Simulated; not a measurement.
Input (HF/def2-QZVPPD):
A basis named .json is the Basis Set Exchange file of that set.

Input:
```yaml
crystal:
  periodic: [false, false, false]
  atoms:
    - {symbol: In, position_ang: [0.00000000, 0.00000000, 0.00000000]}
    - {symbol: F, position_ang: [-0.00000000, -0.00000000, -1.85519970]}
    - {symbol: F, position_ang: [0.00000000, 0.00000000, 1.85519970]}
basis:
  gaussian:
    orbitals: def2-QZVPPD.json
hamiltonian:
  xc: hf
total_charge: 1
magnetization: {spin_polarized: true, initial_magnetization: 2}
```

Output:

```
Functional definition: HF
integrals: 0.11 GiB planned
1171 factors; their error is unknown
mean field: 0.96 GiB planned
mean field evaluation 1: about -10544.7721 eV, gradient 4.0e1 eV
mean field evaluation 2: about -10547.7817 eV, gradient 2.7e1 eV
mean field evaluation 4: about -10549.5219 eV, gradient 8.1e-1 eV
mean field evaluation 8: about -10549.5327 eV, gradient 2.7e-2 eV
mean field evaluation 16: about -10549.6869 eV, gradient 2.2e-3 eV
mean field evaluation 32: about -10551.3871 eV, gradient 2.5e-5 eV
mean field evaluation 64: about -10548.4709 eV, gradient 3.0e1 eV
mean field evaluation 96: about -10545.0915 eV, gradient 4.2e0 eV
mean field evaluation 128: about -10549.9740 eV, gradient 1.7e0 eV
mean field -10551.38710707 eV, -387.7563241979 hartree, gradient 2.5e-5 eV, S^2 2.013608; 4 other end points of the search recorded, 0 dependent functions left out
reference -10551.38710707 eV, -387.7563241979 hartree; 20, 18 occupied and 200, 202 virtual orbitals, 1171 factors
Total energy: -10551.38710707 eV, -387.7563241979 hartree
```

This state (charge 1, triplet) is run at the relaxed geometry of the species with charge 1 and multiplicity 1, and is a spin state other than that species' own.
